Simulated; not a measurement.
All-electron atom: Lv I in [Rn] 5f14 6d10 7s1 7p5 (a chosen configuration; the ground configuration is not known). Method: Dirac Kohn-Sham, LDA (Slater exchange, Perdew-Wang correlation), spin-unpolarised, spherical densities, finite nucleus; open shells fill j = l - 1/2 first; Fermi nuclear charge, rms radius 6.12 fm (estimated from 0.836 A^(1/3) + 0.57 fm); computed with a radial shooting solver on a logarithmic mesh with Libxc functionals.

Unscreened Slater integrals over Kohn-Sham orbitals (cm^-1). Large and small components are both included.

integral          value
F0(7p3/2,7p3/2)   61028
F2(7p3/2,7p3/2)   32689
F0(7p3/2,7p1/2)   69783
G2(7p3/2,7p1/2)   29400
F0(7p3/2,7s1/2)   72700
G1(7p3/2,7s1/2)   28549
F0(7p3/2,6d5/2)   75938
F2(7p3/2,6d5/2)   23889
G1(7p3/2,6d5/2)  8923.5
G3(7p3/2,6d5/2)  7464.3
F0(7p1/2,7p1/2)   85888
F0(7p1/2,7s1/2)   92399
G1(7p1/2,7s1/2)   62085
F0(7p1/2,6d5/2)  100750
G3(7p1/2,6d5/2)   23245
F0(7s1/2,7s1/2)  101030
F0(7s1/2,6d5/2)  113300
G2(7s1/2,6d5/2)   39851
F0(6d5/2,6d5/2)  136820
F2(6d5/2,6d5/2)   73469
F4(6d5/2,6d5/2)   49746

Timing: the run behind this needed 0.27 s of wall time on one thread (processor not recorded).
